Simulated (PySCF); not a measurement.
**Al2H5BrO5**

The system: Al2H5BrO5, a molecule; neutral, singlet. The structure, one conformer, was relaxed in the gas phase by PBE0-D3(BJ)/def2-SVP. No frequency run checks that it is a minimum.

SMILES: [OH][Al-]1([OH])[OH+][Al-]([OH])([Br])[OH+]1

```xyz
13

O     1.866    0.556   -1.513
Al    1.137    0.413    0.021
O     2.066    0.854    1.379
O    -0.604    1.043    0.000
Al   -1.532   -0.536    0.153
O    -2.497   -0.993   -1.167
Br   -2.532   -0.721    2.175
O     0.192   -1.175    0.173
H     2.764    0.873   -1.616
H     1.783    0.812    2.293
H    -0.930    1.944   -0.057
H    -2.214   -1.011   -2.082
H     0.513   -2.076    0.249
```
Atom numbers follow the order of the file, from 1.

Shieldings: GIAO PBE0/pcSseg-1. Shifts are against computed references at the same level: H TMS (σ 31.27 ppm). Core levels by delta-SCF with SCAN, pcX-2 on the ionised atom and pcseg-1 elsewhere, spin-free X2C (2p3/2 is the spin-free 2p value less a third of a first-order spin-orbit splitting); from the vacuum level, for chosen atoms.

(1) Give the shieldings and core levels atom by atom.

(2) Which of O1, O4, O6 holds its core electrons tightest, and by how much against the loosest?

(3) By CAM-B3LYP/def2-SVPD (TDDFT singlets, Tamm-Dancoff triplets), where does absorption start?

Results:

(1) 
```csv
atoms,bonded to,σ (ppm),δ (ppm),core level (eV)
O1,1 Al + 1 H,331.2,-,1s 537.91
Al2,4 O,501.9,-,2p3/2 81.09
O3,1 Al + 1 H,326.7,-,-
O4 O8,2 Al + 1 H,292.3,-,1s 540.00
Al5,1 Br + 3 O,484.1,-,2p3/2 81.47
O6,1 Al + 1 H,311.1,-,1s 537.92
Br7,1 Al,2861.3,-,-
H9,1 O,30.40,0.87,-
H10,1 O,30.37,0.89,-
H11,1 O,29.27,2.00,-
H12,1 O,29.97,1.29,-
H13,1 O,29.29,1.98,-
```

Values are those of this one static structure; atoms that internal rotation interchanges would show their mean in an NMR spectrum.

(2) O4 (bonded to 2 Al + 1 H), by 2.09 eV over O1 (bonded to 1 Al + 1 H).

(3) The lowest singlet lies at 6.72 eV (f 0.040), the strongest of the first 6 at 7.63 eV (f 0.213), the lowest triplet at 6.55 eV.

Shieldings and excitations lack spin-orbit coupling, which matters at and next to atoms heavier than Zn.

Run times: 3 timed runs behind this (inputs of 13 atoms) took 40 s to 9.5 min of wall time each, on one thread of Arm Neoverse V2. For example: PBE0/pcSseg-1 NMR shielding, 40 s; TDDFT CAM-B3LYP/def2-SVPD, 9.5 min. This isn't a like-for-like benchmark. The hosts were shared with other jobs.
